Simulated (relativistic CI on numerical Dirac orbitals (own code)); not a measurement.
## Electric-dipole transitions in Lr XC

Method of calculation: Dirac-Coulomb-Breit CI, orbitals from a KLI potential per configuration, QED by a radiative potential, unscaled Slater integrals (own radial code, finite nucleus).

CI space (outside the closed core [Ne]): 3s2 3p2, 3s2 3p 3d, 3s 3p3, 3s2 3d2, 3p4, 3s 3p2 3d, 3p2 3d2, 3s 3p 3d2, 3p3 3d, 3s2 3d 4s, 3s2 3d 4p, 3s2 3p 4s, 3s 3p 3d 4s, 3s2 3p 4p, 3p3 4s, 3s 3p 3d 4p. Levels of other configurations are missing.

```csv
λ vac (Å),Lower,Upper,A (s⁻¹),gf,Branching (%)
5.3350,3s2 3p 3d 3F°_2 [6],3s2 3d2 3F_2 [45],4.54e+13,9.69e-01,24.0
5.3926,3s 3p3 3P°_2 [4],3s2 3d2 3F_2 [40],3.50e+13,7.64e-01,28.0
5.4189,3s2 3p 3d 3P°_2 [10],3s2 3d2 3P_1 [77],1.05e+14,1.38e+00,98.0
5.4226,3s 3p2 3d 3D_1 [8],3s 3p 3d2 3P°_1 [65],8.50e+13,1.12e+00,85.5
5.4237,3s2 3p2 3P_1 [2],3s 3p3 1D°_2 [25],3.34e+13,7.37e-01,24.1
5.4239,3s2 3p2 3P_0 [1],3s2 3p 3d 3D°_1 [7],1.25e+14,1.65e+00,100.0
5.4275,3s 3p2 3d 3D_2 [13],3s 3p 3d2 3D°_1 [99],1.12e+14,1.48e+00,98.2
5.4325,3s2 3p2 3P_1 [2],3s2 3p 3d 3P°_1 [24],1.09e+14,1.45e+00,94.3
5.4346,3s2 3p 3d 3P°_2 [10],3s2 3d2 3P_2 [76],8.27e+13,1.83e+00,74.3
5.4373,3s 3p2 3d 3D_2 [9],3s 3p 3d2 3D°_2 [68],1.06e+14,2.35e+00,82.0
5.4419,3s2 3p 3d 3D°_1 [7],3s2 3d2 3P_0 [47],2.07e+14,9.21e-01,99.4
5.4485,3s 3p3 1P°_1 [5],3s 3p2 3d 3D_1 [41],1.20e+14,1.60e+00,92.7
5.4531,3s2 3p 3d 3F°_3 [11],3s2 3d2 1G_4 [75],9.11e+13,3.66e+00,98.0
5.4536,3s2 3p2 1D_2 [3],3s 3p3 1D°_2 [25],1.05e+14,2.34e+00,75.8
5.4615,3s 3p2 3d 3D_3 [12],3s 3p 3d2 3F°_4 [96],9.39e+13,3.78e+00,98.0
5.4627,3s 3p2 3d 3G_4 [30],3s 3p 3d2 3F°_4 [147],7.01e+13,2.82e+00,61.3
5.4658,3s 3p3 3P°_2 [4],3s 3p2 3d 3D_2 [38],6.72e+13,1.50e+00,70.8
5.4670,3s2 3p 3d 3P°_2 [10],3s2 3d2 3F_3 [74],3.47e+13,1.09e+00,31.6
5.4682,3s 3p3 1P°_1 [5],3s2 3d2 3F_2 [40],2.97e+13,6.65e-01,23.7
5.4725,3s 3p2 3d 3D_2 [13],3s 3p 3d2 3G°_3 [98],7.18e+13,2.26e+00,78.7
5.4763,3s 3p2 3d 3D_2 [13],3s 3p 3d2 3D°_2 [97],7.82e+13,1.76e+00,76.8
5.4771,3s2 3p 3d 3F°_3 [11],3s2 3d2 3F_3 [74],7.29e+13,2.29e+00,66.5
5.4778,3s2 3p 3d 3F°_2 [6],3s2 3d2 3F_2 [40],3.84e+13,8.63e-01,30.7
5.4868,3s 3p2 3d 3D_3 [12],3s 3p 3d2 5D°_3 [95],6.80e+13,2.15e+00,95.7
5.4883,3s 3p2 3d 3D_3 [12],3s 3p 3d2 3P°_2 [94],4.70e+13,1.06e+00,77.5
5.4978,3s 3p3 3P°_2 [4],3s 3p2 3d 3P_1 [35],4.37e+13,5.94e-01,68.1
5.5125,3s2 3p2 1D_2 [3],3s2 3p 3d 3F°_3 [22],5.29e+13,1.69e+00,99.9
5.5184,3s 3p3 3P°_2 [4],3s 3p2 3d 3D_3 [34],4.23e+13,1.35e+00,70.4
5.5214,3s2 3p2 3P_2 [14],3s 3p3 1P°_1 [121],9.20e+13,1.26e+00,71.3
5.5345,3s 3p3 3D°_3 [17],3s 3p2 3d 3F_4 [126],2.83e+13,1.17e+00,48.5
5.5371,3s2 3p 3d 3D°_1 [7],3s2 3d2 3F_2 [45],1.42e+14,3.26e+00,75.0
5.5533,3s2 3p 3d 3F°_4 [39],3s 3p2 3d 3F_4 [157],7.53e+13,3.13e+00,70.3
5.5605,3s2 3p 3d 3F°_3 [11],3s 3p2 3d 3D_2 [73],5.22e+13,1.21e+00,75.3
5.5735,3s2 3p 3d 3F°_2 [6],3s 3p2 3d 3D_1 [37],5.65e+13,7.89e-01,82.8
5.5744,3s2 3p2 1D_2 [3],3s 3p3 3P°_1 [21],6.46e+13,9.03e-01,81.1
5.5777,3s 3p3 1D°_2 [25],3s 3p2 3d 3F_2 [133],1.16e+14,2.70e+00,54.7
5.5779,3s 3p2 3d 3D_2 [9],3p3 3d 3F°_3 [55],6.44e+13,2.10e+00,99.3
5.5782,3s2 3p 3d 3F°_2 [6],3s 3p2 3d 3G_3 [36],5.16e+13,1.68e+00,80.3
5.5883,3s2 3p 3d 3F°_3 [22],3s 3p2 3d 3F_3 [129],8.35e+13,2.74e+00,56.3
5.5960,3s2 3p 3d 3P°_2 [10],3s 3p2 3d 1F_3 [70],2.72e+13,8.95e-01,58.6
5.6501,3s 3p3 1D°_2 [25],3s 3p2 3d 3F_3 [129],5.62e+13,1.88e+00,37.9
5.6618,3s2 3p2 3P_2 [14],3s 3p3 3P°_2 [120],5.39e+13,1.30e+00,99.5
5.6638,3s2 3d2 3F_2 [45],3s 3p 3d2 3G°_3 [162],1.45e+14,4.90e+00,70.1
5.6687,3s2 3p 3d 3P°_2 [10],3s 3p2 3d 3D_3 [64],2.72e+13,9.17e-01,86.7
17.020,3s2 3p2 1D_2 [3],3s2 3p 3d 3F°_3 [11],1.65e+12,5.00e-01,100.0
```

Terms are leading LS components. Brackets give the number of a level in order of energy, since labels repeat. The list gives strong lines, with weight on those to low levels, without lines whose two gauges differ by over a factor of 2.5, among the lowest 200 of 552 levels, so that lines to higher ones, which can be the strongest, are missing. Levels whose partners in the same complex of configurations lie outside the list can be far off, and so can their lines. Rates are taken at the computed energies, electric ones in the length gauge.

At this charge energies of transitions that change n are usually good to better than 1 %, and those within a shell (Δn = 0) to a few per cent.

LS names give the leading component of a level, which can be under half, so a name can repeat, a term be missing and a line seem to break the LS rules.

Timing: the calculation behind this took 1.2 s on one thread (processor not recorded).
